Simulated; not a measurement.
A set of 12 reactions (ligand exchange), with CCSD(T)/CBS values in kJ/mol:

```csv
reaction,ΔE
`B[SiH2]N[SiH2]F` + `BC(=C)S` → `BC(=C)S[SiH2]F` + `B[SiH2]N`,16.4
`O[SiH](O)[O][GeH3]` + `CN[SiH2]F` → `C[N]([GeH3])[SiH2]F` + `O[SiH](O)O`,26.6
`CBCF` + HI → `FCBI` + CH₄,-75.2
`CN[BH][GeH3]` + H–F → `CNBF` + GeH₄,-130.1
`[SiH3]BS[SiH3]` + CH₃SH → `CSB[SiH3]` + `[SiH3]S`,-16.5
`C[S][Al]([F])[SiH3]` + `OC(F)[SiH3]` → `FC([SiH3])O[SiH3]` + `C[S][AlH][F]`,-72.2
`[SH][Hf]([Cl])([Cl])[Cl]` + H–F → `[F][Hf]([Cl])([Cl])[Cl]` + H₂S,-79.4
`CS[SiH2]I` + H–F → `F[SiH2]I` + CH₃SH,-61.9
`S[CH2][SbH2]` + `C#CO` → `C#C[O][SbH2]` + CH₃SH,-43.4
`[F][Ti]([F])([F])[Cl]` + HI → `[F][Ti]([F])([Cl])[I]` + H–F,17.2
`[NH2][Ga]([OH])[OH]` + H–F → `[OH][Ga]([OH])[F]` + NH₃,-37.8
`[NH2][Ga]([OH])[OH]` + HBr → `[OH][Ga]([OH])[Br]` + NH₃,-89.0
```

Isolated molecules relaxed with PBE0-D4/def2-TZVP; ΔE leaves out vibrations. CBS: MP2 limit from def2 TZ/QZ plus the TZ coupled-cluster correction, frozen cores. This one scheme is used for every species. DFT in def2-TZVPP. B3LYP here is the variant with VWN-RPA as its local correlation; programs differ in this. def2 core potentials past Kr. For Br, Ga, Ge, Hf, I, Sb, Ti outer-core shells are correlated without core-valence functions, which leaves a few kJ/mol of doubt a bond. Scalar relativity is left out up to krypton. Each species was taken in one conformer, which may not be the lowest.

Give the mean, mean absolute and largest difference (level minus CCSD(T)/CBS, kJ/mol) for: PBE-D4, r2SCAN-D4, ωB97X-V, B2PLYP, r2SCAN, PBE0, B3LYP, HF/def2-TZVPP, CCSD/def2-TZVPP, CCSD(T)/def2-TZVPP, HF/def2-QZVPP, MP2/def2-QZVPP, HF/CBS(def2), MP2/CBS(def2). (An estimate is asked.)

Computed: 
```
             level   mean  mean absolute  largest
            PBE-D4    1.0            7.0     24.9
         r2SCAN-D4   -3.2            8.1     15.4
           ωB97X-V   -1.9            9.4     28.9
            B2PLYP   -5.2            8.4    -18.5
            r2SCAN   -3.6            8.8     16.5
              PBE0   -0.2            7.1     18.5
             B3LYP   -5.3           12.7    -23.5
     HF/def2-TZVPP   -9.6           21.6    -46.2
   CCSD/def2-TZVPP   -0.9            6.3     20.2
CCSD(T)/def2-TZVPP   -0.7            3.3      8.8
     HF/def2-QZVPP  -10.2           22.6    -47.6
    MP2/def2-QZVPP   -2.2            4.5    -15.5
      HF/CBS(def2)  -10.3           22.7    -47.7
     MP2/CBS(def2)   -1.7            5.5    -19.5
```

The largest T1 diagnostic in the set is 0.024, for `[F][Ti]([F])([F])[Cl]` (customary mark 0.02).

CCSD(T)/CBS is a level of theory with its own doubt, and the functionals carry their triple-zeta basis error, so these figures describe this set and don't rank the functionals.

Wall times of runs on species here (2 to 13 atoms): PBE-D4/def2-TZVPP single point (39 runs), 0.2 to 16 s each on 2 to 4 threads, plus one NVIDIA H100 GPU for one of the runs; wB97X-V/def2-TZVPP single point (39 runs), 0.4 to 17 s each on 2 to 4 threads, plus one NVIDIA H100 GPU for one of the runs; MP2/def2-QZVPP single point (28 runs), 4.3 to 34 s each on 2 to 4 threads, plus one NVIDIA H100 GPU for 2 of the runs; PBE0-D4/def2-TZVP vibrational analysis (34 runs), 1.2 s to 3.2 min each on 2 to 4 threads, plus one NVIDIA H100 GPU for one of the runs. They ran on various AMD EPYC, Arm Neoverse and Intel Xeon processors (where recorded). Some hosts and some GPUs were shared, and the program was a development build.
